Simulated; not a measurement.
Program: an electronic-structure code.

Input:

```yaml
crystal:
  periodic: [false, false, false]
  atoms:
    - { symbol: Ga, position_ang: [0.007681, 0.009801, 0.250709] }
    - { symbol: H, position_ang: [-0.16924, 0.942583, 1.487235] }
    - { symbol: Cl, position_ang: [1.95941, -0.069708, -0.760618] }
    - { symbol: Cl, position_ang: [-1.687433, -0.285588, -1.119511] }
    - { symbol: "N", position_ang: [0.055457, -1.984488, 0.96592] }
    - { symbol: H, position_ang: [-0.705249, -2.491054, 0.504794] }
    - { symbol: H, position_ang: [0.943949, -2.393864, 0.664395] }
    - { symbol: H, position_ang: [-0.035174, -2.105782, 1.976776] }
basis:
  gaussian: { orbitals: def2-SVP }
hamiltonian:
  xc: b3lyp
  dispersion: d4
neb:
  order_check: false
  images: 7
  f_tol: 0.2
  max_iterations: 8
  final_atoms:
    - { symbol: Ga, position: [0.11121407, -0.77686901, -0.5924033] }
    - { symbol: H, position: [-0.15387254, 0.31344633, 2.76043955] }
    - { symbol: Cl, position: [1.94498689, 0.27929518, -0.9464461] }
    - { symbol: Cl, position: [-1.7164196, -0.01309132, -1.41672892] }
    - { symbol: "N", position: [0.09925043, -2.26589208, 0.4198586] }
    - { symbol: H, position: [-0.72922743, -2.83578245, 0.54882891] }
    - { symbol: H, position: [0.94632173, -2.70474108, 0.76275665] }
    - { symbol: H, position: [-0.13285255, -0.37446556, 2.43339462] }
  initial_path: idpp
```

Command:

```bash
$ dft run input.yaml --threads 2 --pin off --max-ram 3072MiB --backend cpu --events-out ev --progress --plain --runs-dir out
```

Does this input run?

The input was rejected before any iteration.

```
Error: 8 input errors — fix all and re-run
  1. invalid value for `neb.final_atoms`: atom 0 takes position alone, and under basis.gaussian position_ang alone
  2. invalid value for `neb.final_atoms`: atom 1 takes position alone, and under basis.gaussian position_ang alone
  3. invalid value for `neb.final_atoms`: atom 2 takes position alone, and under basis.gaussian position_ang alone
  4. invalid value for `neb.final_atoms`: atom 3 takes position alone, and under basis.gaussian position_ang alone
  5. invalid value for `neb.final_atoms`: atom 4 takes position alone, and under basis.gaussian position_ang alone
  6. invalid value for `neb.final_atoms`: atom 5 takes position alone, and under basis.gaussian position_ang alone
  7. invalid value for `neb.final_atoms`: atom 6 takes position alone, and under basis.gaussian position_ang alone
  8. invalid value for `neb.final_atoms`: atom 7 takes position alone, and under basis.gaussian position_ang alone
```

Run time: the B3LYP-D4/def2-SVP path search behind this (8 atoms in its input) lasted 0.03 s of wall time on 2 threads of Arm Neoverse V2. The host was shared with other jobs. The program was a development build.
